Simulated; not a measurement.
Consider the ligand exchange at the In–O bond: `C[O][In]([Cl])[Cl]` + NH₃ → `[NH2][In]([Cl])[Cl]` + CH₃OH.

Gas-phase electronic energies from the program, PBE0-D4/def2-TZVP geometries. CCSD(T)/CBS adds triple-zeta CCSD(T) − MP2 to the extrapolated MP2 energy (def2 sets, frozen cores). This one scheme is used for every species. Functionals use def2-TZVPP. HSE06 is defined as in plane-wave codes. def2 core potentials past Kr. For In outer-core shells are correlated without core-valence functions, which leaves a few kJ/mol of doubt a bond. One conformer a species, not always the lowest.

`C[O][In]([Cl])[Cl]`:

Cartesian coordinates in Å:
```
C -1.294 0.494 0.086
O -0.264 0.237 -0.845
In 1.460 -0.511 -0.300
Cl 1.728 -1.138 1.906
Cl 3.141 -0.790 -1.831
H -2.251 0.242 -0.382
H -1.313 1.555 0.356
H -1.208 -0.089 1.010
```

NH₃:

```xyz
4

N    -0.267    0.062   -0.065
H     0.191   -0.450   -0.809
H     0.281    0.896    0.104
H    -0.205   -0.508    0.770
```

`[NH2][In]([Cl])[Cl]`:

Cartesian coordinates in Å:
```
N -0.839 0.545 0.761
In 0.588 -0.222 -0.410
Cl 0.915 0.541 -2.564
Cl 2.122 -1.744 0.403
H -1.139 -0.040 1.528
H -1.646 0.920 0.282
```

CH₃OH:

Z-matrix (Å, degrees):
```
C
O 1 1.409
H 1 1.097 2 112.4
H 1 1.090 2 107.0 3 -118.5
H 1 1.097 2 112.4 3 123.0
H 2 0.959 1 108.5 3 -61.6
```

(1) Is it downhill or uphill in electronic energy at CCSD(T)/CBS, and by how much? (An estimate is asked.)

(2) What do these levels give: PBE0-D4, r2SCANh-D4, HSE06-D4, PBE-QIDH, HF/def2-SVP, MP2/def2-QZVPP? (Best estimate.)

Largest T1 diagnostic among the species: 0.015.

Results:

(1) Computed: Uphill: ΔE = +7.2 kJ/mol.

(2) Computed: PBE0-D4 3.6, r2SCANh-D4 7.3, HSE06-D4 3.5, PBE-QIDH 2.7, HF/def2-SVP 5.5, MP2/def2-QZVPP 6.0 kJ/mol.

From BLYP to BHLYP (50 % exact exchange), in def2-TZVPP and without D4, ΔE moves by −6.8 kJ/mol. At CCSD(T), def2-SVP lies +4.7 kJ/mol from the extrapolated value and def2-TZVPP −1.2 kJ/mol. Leaving LDA and LC-ωPBE aside and taking each functional with its dispersion term where it has one, the values, not all of them listed here, spread over 11.3 kJ/mol, from PBE-QIDH to B97M-V. LDA lies −3.7 kJ/mol from PBE without D4.

Wall times of runs on species here (4 to 8 atoms): LC-wPBE/def2-TZVPP single point (2 runs), 0.75 to 2.8 s each on 2 to 4 threads; CCSD(T)/def2-SVP single point (4 runs), 0.51 to 6.5 s each on 2 to 4 threads; HSE06-D4/def2-TZVPP single point, 6 s on 2 threads; PBE0-D4/def2-TZVP relaxation (4 runs), 2.4 to 40 s each on 2 to 4 threads; CCSD(T)/def2-QZVPP single point (2 runs), 10 to 87 s each on 2 threads; PBE0-D4/def2-TZVP vibrational analysis (4 runs), 7.5 s to 2.7 min each on 2 to 4 threads. They ran on AMD EPYC 7R13 or Arm Neoverse V1 (where recorded). Some hosts were shared, so the times are rough. The program was a development build.
